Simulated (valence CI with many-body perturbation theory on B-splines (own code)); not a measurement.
Results of a calculation; reference values are marked as such.
**Sg24+: magnetic and hyperfine properties of the levels**

Method: valence CI with perturbative core correlation (CI+MBPT): four valence electrons over a frozen Dirac-Fock core [Xe] 4f14 5d10, radial functions for each j: 7 s, 7 p, 7 d, 7 f, 4 g, 2 h, with the one-electron correlation potential Σ1 (screened to all orders), the two-electron term Σ2, the three-electron term Σ3, Breit, model QED; selected single and double excitations, second order for the rest, scaled by the run's own slope (own B-spline code, finite nucleus).

No measured spectrum was set against this ion. As an estimate, terms of the open shell hold to a few per cent of their energy, and close levels can change places; configurations with another count of f electrons can be misplaced by thousands of cm⁻¹. The start configuration was taken from a lighter ion of the sequence.

A/g_I is the dipole constant over the nuclear g factor μ/I (μ in nuclear magnetons, uniformly magnetised nucleus), B/Q the quadrupole constant per barn. Both hold the static response of the core; the bare values leave it out. Large factors of s and p1/2 electrons are usually good to 5 to 10 %; those of open d and f shells near neutrality can be off by tens of per cent, and small factors of p3/2, d and f electrons come from cancelling terms and can be off by a factor of two or in sign, in half-filled shells by more. B is blank for J = 1/2, where it vanishes, and for nearly pure S terms. Energies count from the lowest level. Levels with J = 0 are left out.

Levels are named by their leading jj configuration (3d3/2^4 stands for four electrons in 3d with j = 3/2), which in mixed levels can hold well under half, so a name can repeat and another be missing. Letters in brackets count levels of one name in rising energy.

```
                     Level  E (eV)      g  A/g_I (MHz)  A/g_I bare  B/Q (MHz/b)  B/Q bare
        (5f5/2^2 6s^2) J=4   0.000  0.838         3210        3500         5080      3970
        (5f5/2^2 6s^2) J=2   1.617  0.768         3330        3210        -2810     -2140
          (5f5/2^3 6s) J=4   4.680  0.661      -111000     -105000          934       771
    (5f5/2 5f7/2 6s^2) J=5   5.229  1.031         2470        2940         6260      4590
          (5f5/2^3 6s) J=5   6.019  0.940        96400       91600          721       581
    (5f5/2 5f7/2 6s^2) J=4   6.180  1.069         2410        3000          898       527
    (5f5/2 5f7/2 6s^2) J=3   6.193  1.081         2270        2760        -1750     -1440
          (5f5/2^3 6s) J=1   7.818  0.338      -281000     -268000         -178      -147
    (5f5/2 5f7/2 6s^2) J=6   8.174  1.088         2280        2990        10400      7530
      (5f5/2^3 6s) J=2 [a]   8.386  1.158       245000      233000          842       600
    (5f5/2 5f7/2 6s^2) J=2   8.555  1.167         1970        2560        -2740     -2190
      (5f5/2^3 6s) J=2 [b]   9.479  0.532      -165000     -158000         -862      -651
    (5f5/2 5f7/2 6s^2) J=1   9.701  1.499          700        1390         2090      1530
(5f5/2^2 5f7/2 6s) J=6 [a]   9.850  1.070        74500       71300         2040      1380
          (5f5/2^3 6s) J=3  10.250  1.053       160000      153000         1090       824
(5f5/2^2 5f7/2 6s) J=5 [a]  10.365  0.955       -34900      -32500          931       585
(5f5/2^2 5f7/2 6s) J=4 [a]  11.580  0.976       -53100      -49600        -2340     -1840
(5f5/2^2 5f7/2 6s) J=2 [a]  11.842  1.395       138000      133000        -2370     -1920
        (5f7/2^2 6s^2) J=4  11.853  1.136         2080        2580         -636      -448
(5f5/2^2 5f7/2 6s) J=3 [a]  11.963  1.096        55000       52900        -3910     -3000
        (5f7/2^2 6s^2) J=6  12.058  1.074         2280        2550        10500      7770
(5f5/2^2 5f7/2 6s) J=7 [a]  12.148  1.120        69000       66300         4730      3260
(5f5/2^2 5f7/2 6s) J=5 [b]  12.220  1.062        79500       76000        -1320     -1000
(5f5/2^2 5f7/2 6s) J=1 [a]  13.205  1.022      -190000     -178000        -1900     -1400
(5f5/2^2 5f7/2 6s) J=6 [b]  13.213  0.937       -58200      -54600         5580      4040
(5f5/2^2 5f7/2 6s) J=4 [b]  13.214  1.163        97000       92900        -1000      -908
(5f5/2^2 5f7/2 6s) J=2 [b]  13.407  1.124        28600       28100         -566      -413
(5f5/2^2 5f7/2 6s) J=4 [c]  13.657  1.096        96100       91700          317       227
(5f5/2^2 5f7/2 6s) J=3 [b]  13.697  1.007        19600       19100        -66.2     -52.8
    (5f5/2^2 5f7/2 6s) J=8  13.749  1.143        73700       71000         7780      5400
(5f5/2^2 5f7/2 6s) J=3 [c]  14.347  1.075         3090        3750          573       342
        (5f7/2^2 6s^2) J=2  14.434  1.225         1720        2680        -4560     -3270
(5f5/2^2 5f7/2 6s) J=2 [c]  14.781  1.144        72500       69700         -321      -248
(5f5/2^2 5f7/2 6s) J=7 [b]  14.800  0.961       -56600      -52900         9680      6980
(5f5/2^2 5f7/2 6s) J=5 [c]  14.957  1.151        36700       35800         4300      2880
(5f5/2^2 5f7/2 6s) J=1 [b]  14.983  1.313        -3330       -1420        -1100      -858
             (5f5/2^4) J=4  14.996  0.729         5340        4080        -3480     -2560
(5f5/2^2 5f7/2 6s) J=6 [c]  15.003  1.156        91200       87400         2920      1870
```

The calculation behind this took 4.5 min on one thread of Intel Xeon at 2.3 GHz. The host was shared with other jobs, which can slow a run.
